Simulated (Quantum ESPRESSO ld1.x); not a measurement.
Species: Po LVIII. Configuration: [Ar] 3d9. Method: Dirac Kohn-Sham, BLYP, spin-unpolarised, spherical densities, point nucleus; open shells are shared between the two j in proportion to 2j + 1; computed with ld1.x of Quantum ESPRESSO 7.5.

Radial electron density D(r) = 4 pi r^2 rho(r):

```
   r/bohr * D(r) (the largest magnitude, 153, reaches the edge; | marks zero)
 0.001373 |       *
 0.001745 |          *
 0.002201 |              *
 0.002798 |                  *
 0.003557 |                        *
 0.004522 |                              *
 0.005703 |                                    *
  0.00725 |                                        *
 0.009216 |                                           *
  0.01162 |                                           *
  0.01478 |                                         *
  0.01878 |                                      *
  0.02388 |                                      *
  0.03011 |                                           *
  0.03828 |                                                   *
  0.04866 |                                                      *
  0.06137 |                                                 *
  0.07802 |                                         *
  0.09918 |                                       *
   0.1261 |                                            *
    0.159 |                                         *
   0.2021 |                         *
    0.257 |        *
   0.3241 | *
    0.412 *
   0.5237 *
   0.6658 *
```

D(r) has 3 maxima, at r = 0.0103, 0.0475, 0.135 bohr, and minima at 0.0210, 0.0916 bohr, inside which lie 2.07, 11.25 electrons.

The run behind this took 0.98 s (wall time) on one thread (processor not recorded).
